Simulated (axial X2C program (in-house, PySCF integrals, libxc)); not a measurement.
**AtF: cheaper levels and CCSD(T), with spin–orbit coupling**

Calculated with an axial X2C code built on PySCF integrals. Two-component (2c) means X2C with spin–orbit coupling and atomic mean-field two-electron Coulomb and Gaunt terms. Basis: At dyall-cv3z [12s14p10d5f1g], F dyall-av3z [7s6p3d2f] (cores contracted in-house); Gaussian nuclei, density fitting, unrestricted open shells. Masses: At 209.987 u, F 18.998 u.

State: Ω = 0 (closed shell); fragments At + F.

```tsv
level	Re (Å)	ωe (cm⁻¹)	De (eV)
PBE0	2.050	522.4	2.65
HF	2.016	564.5	0.492
MP2	2.056	525.9	2.92
CCSD	2.048	530.8	2.45
r2SCAN	2.058	512.9	2.86
```

Correlated methods: 14 electrons correlated (number of frozen shells: At 5 s, 4 p, 3 d, 1 f; F 1 s), 230 virtual spin orbitals or spinors in MP2, 90 natural virtuals in coupled cluster.

CCSD(T), same Hamiltonian and basis:

Re = 2.060 Å, ωe = 515.0 cm⁻¹, De = 2.61 eV; T1 = 0.015 (Lee–Taylor normalisation).

Question: Give the differences from CCSD(T) in the columns below.

Answer: 

```csv
level,ΔRe (Å),Δωe (cm⁻¹),ΔDe (eV)
PBE0,-0.010,7,0.04
HF,-0.044,50,-2.12
MP2,-0.004,11,0.31
CCSD,-0.012,16,-0.16
r2SCAN,-0.002,-2,0.25
```

The state is a single determinant with fixed occupations, the lowest that a limited PBE0 search found. Closed shells are restricted here (equal orbitals for both partners); the stretched side of such a curve lies too high. De is counted from the lowest determinant-based energies of the atoms at the same level, without counterpoise correction. CCSD and (T) use frozen natural virtuals with an MP2 correction for the truncation; (T) itself is uncorrected, so its De runs slightly low. The 2c atoms are single determinants rather than J levels; their spin–orbit lowering is only partly caught, and De is too large by that part. This holds for PBE0, r2SCAN. The functionals have no current-density term, which raises determinants with orbital currents, atoms included. With the outer-core shells frozen, correlated bond lengths of heavy atoms tend to come out a few hundredths of an ångström too long.

Run times: 5 timed runs behind this (inputs of 2 atoms) took 6 to 43 s of wall time each (median 8 s), on one thread of Arm Neoverse V1. The hosts were shared with other jobs.
